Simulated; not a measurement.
Ideal-gas functions of `[F][GeH]1[O][SiH2]1` at 500 K and 1 bar, from a frequency run at PBE0-D4/def2-TZVP.

Molar mass 138.72 g/mol, point group C1 (symmetry number 1), electronic degeneracy 1, moments of inertia 56.327, 200.734, 208.339 u Å². Harmonic wavenumbers (cm⁻¹, unscaled): 149, 205, 377, 439, 450, 615, 652, 690, 733, 791, 906, 978, 2158, 2232, 2250.

Use S(trans) = R[1.5 ln M + 2.5 ln T − 1.1517]; rotational temperatures θ = 24.2544 K / I; S(rot) = R[ln(√π/σ · √(T³/θAθBθC)) + 1.5]; for each mode x = 1.438777 ν̃/T, S = R[x/(eˣ − 1) − ln(1 − e⁻ˣ)] and H = RT x/(eˣ − 1); 1 cm⁻¹ = 0.0119627 kJ/mol; R = 8.31446 J/(mol·K).

Question: By hand: the entropy, in J/(mol·K).

Answer: Translation 181.1. Rotation: θ = 0.4306, 0.1208, 0.1164 K, giving 116.0. Vibration, mode by mode: 15.42, 12.82, 8.03, 6.90, 6.72, 4.58, 4.20, 3.86, 3.50, 3.07, 2.36, 2.01, 0.12, 0.10, 0.10, in all 73.8. Electronic 0.0. Sum 370.9 J/(mol·K).

Question: By hand: H − E and G − E in kJ/mol, counted from the electronic energy.

Answer: Zero-point energy ½ × 13625 × 0.0119627 = 81.5; thermal vibration 21.1; translation, rotation and pV give 4 RT = 16.6. H − E = 119.2 kJ/mol, and G − E = 119.2 − 500 × 370.9/1000 = -66.2 kJ/mol.

Vibration gives 20 % of the entropy, 15.4 J/(mol·K) of it from the mode under 150 cm⁻¹: soft modes count most, and the harmonic formula is weakest for them. The sum counts one conformer and one mirror image; others add a mixing term.

Wall-clock times of runs on this molecule (7 atoms): PBE0-D4/def2-TZVP relaxation, 33 s; PBE0-D4/def2-TZVP vibrational analysis, 2 min. They ran on 2 threads of Arm Neoverse V1. The hosts were shared with other jobs. The program was a development build.
